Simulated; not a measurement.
The program was given this input:
Input:
```yaml
crystal:
  periodic: [false, false, false]
  atoms:
    - {symbol: C, position_ang: [0.67175105, -0.09177650, 0.01549365]}
    - {symbol: C, position_ang: [-0.55011152, 0.07515777, -0.01268809]}
    - {symbol: H, position_ang: [1.73358218, -0.23684682, 0.03998434]}
    - {symbol: H, position_ang: [-1.11487650, 1.01897035, -0.05483287]}
    - {symbol: H, position_ang: [-1.34854289, -0.68241113, -0.00198485]}
basis:
  gaussian:
    orbitals: def2-SVP
total_charge: 1
magnetization: {spin_polarized: false}
correlation: {method: ccsd_t}
```

Problem. What does this run give for the coupled-cluster correlation energy (without the perturbative part), number of basis functions, total energy, T1 diagnostic, MP2 correlation energy?

Solution. 
| Quantity | Result |
|---|---|
| coupled-cluster correlation energy (without the perturbative part) | -0.2618 Eh |
| number of basis functions | 43 |
| total energy | -77.2910 Eh |
| T1 diagnostic | 0.027 |
| MP2 correlation energy | -0.2321 Eh |
